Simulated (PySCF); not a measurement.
# Rn: excitation energy

Rn [Rn] (1S) → Rn [Xe] 4f14 5d10 6s1 6p6 6d1, s spin flipped, as a difference of total energies. Computed with PySCF 2.14 in aug-cc-pVTZ-PP with one added diffuse shell each of d, f type with ECP60MDF (6s5p5d3f, 67 functions), with a scalar-relativistic core potential. Correlated levels: valence: 5s2 5p6 5d10 frozen. The calculations carry no spin-orbit coupling.

| method | excitation energy (cm⁻¹) |
| --- | --- |
| UHF | 212200 |
| LDA | 196240 |
| PBE | 193400 |
| PBE0 | 199970 |
| r2SCAN | 198330 |
| MN15 | 206300 |
| M06-L | 196780 |
| CAM-B3LYP | 202960 |
| wB97X-V | 205300 |
| MP2 (valence) | 199270 |
| SCS-MP2 (valence) | 198760 |

The upper determinant mixes two multiplicities, so it lies between the two terms.

The upper state lies above the first ionisation limit, where it may autoionise and the basis confines it.

The promoted electron is Rydberg-like, and one or two diffuse shells describe it only roughly, which tends to raise the upper state.
